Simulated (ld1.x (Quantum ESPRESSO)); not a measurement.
# Logarithmic derivatives: K, TM

- Element: potassium (K)
- Generator: ld1.x (Quantum ESPRESSO) 7.5
- Type: norm-conserving Troullier–Martins (Kleinman–Bylander form)
- Functional: PBE
- Relativity: fully relativistic
- Frozen core: [Ne]
- Valence charge: 9
- Reference configuration: 3s2 3p6 4s1 4p0
- Partial waves: 3s (bound): rc 1.25 bohr; 3d channel at 0.45 Ry: rc 2.15 bohr; 3p (bound): rc 2.05 bohr
- Local potential: the p channel
- Core correction: Bessel-smoothed model core inside 1.20 bohr

Open shells are filled in proportion to 2j + 1 (rel_dist='average').

Occupied shells without a wave of their own: 4s. They enter only through the test configuration that unscreens the potential, and ld1.x also counts them in the model core charge.

The phase is arctan(r·u′/u) with u = r·R(r), unwrapped; energies in Ry, scanned from -5 to 5 Ry. A pole is an energy at which the radial function vanishes at the test radius. The pseudo phase is shifted by a multiple of π to meet the all-electron one at the reference energy, and phase errors are pseudo minus all-electron; the curves can meet again beyond the range given. Levels narrower than the energy grid can be missing from the lists of poles.

```
channel  radius (bohr)  reference energy (Ry)  poles, all-electron  poles, pseudo  unbroken range about the reference energy with phases within 0.05 rad  phase error 1 Ry above the reference energy (rad)
      s           2.34                  -2.60                -2.32          -2.32                                                              below 1.0                                             -0.001
   p1/2           2.34                  -1.40                -0.94          -0.93                                                            -1.5 to 2.0                                             +0.003
   p3/2           2.34                  -1.38                -0.92          -0.93                                                              below 1.8                                             -0.004
   d3/2           2.34                   0.45                 1.18           1.19                                                              below 2.8                                             +0.005
   d5/2           2.34                   0.45                 1.18           1.19                                                              below 2.8                                             +0.005
```

ld1.x takes every shell without a wave as core, so the model core holds the 4s electrons as well and exchange and correlation see them twice. This cancels in the reference configuration, but the file is broken for other ones, and its errors say nothing about a proper core correction.

Phases in the p3/2 channel:

| E (Ry) | all-electron | pseudo |
| --- | --- | --- |
| -5.00 | 1.359 | 1.359 |
| -4.74 | 1.351 | 1.351 |
| -4.48 | 1.343 | 1.343 |
| -4.22 | 1.333 | 1.332 |
| -3.96 | 1.321 | 1.321 |
| -3.70 | 1.307 | 1.307 |
| -3.44 | 1.290 | 1.290 |
| -3.18 | 1.269 | 1.268 |
| -2.92 | 1.241 | 1.240 |
| -2.66 | 1.201 | 1.200 |
| -2.40 | 1.140 | 1.138 |
| -2.14 | 1.028 | 1.025 |
| -1.88 | 0.757 | 0.747 |
| -1.62 | -0.176 | -0.209 |
| -1.36 | -1.179 | -1.192 |
| -1.10 | -1.476 | -1.482 |
| -0.84 | -1.599 | -1.603 |
| -0.58 | -1.671 | -1.675 |
| -0.32 | -1.723 | -1.727 |
| -0.06 | -1.767 | -1.771 |
| 0.20 | -1.808 | -1.813 |
| 0.46 | -1.851 | -1.857 |
| 0.72 | -1.899 | -1.907 |
| 0.98 | -1.956 | -1.968 |
| 1.24 | -2.029 | -2.047 |
| 1.50 | -2.129 | -2.157 |
| 1.76 | -2.274 | -2.322 |
| 2.02 | -2.497 | -2.582 |
| 2.28 | -2.845 | -2.981 |
| 2.54 | -3.303 | -3.463 |
| 2.80 | -3.728 | -3.856 |
| 3.06 | -4.021 | -4.110 |
| 3.32 | -4.207 | -4.270 |
| 3.58 | -4.329 | -4.376 |
| 3.84 | -4.413 | -4.450 |
| 4.10 | -4.475 | -4.506 |
| 4.36 | -4.522 | -4.548 |
| 4.62 | -4.559 | -4.583 |
| 4.88 | -4.589 | -4.611 |

Time and hardware: the run behind this needed 1.5 s (wall time) on one thread (processor not recorded).
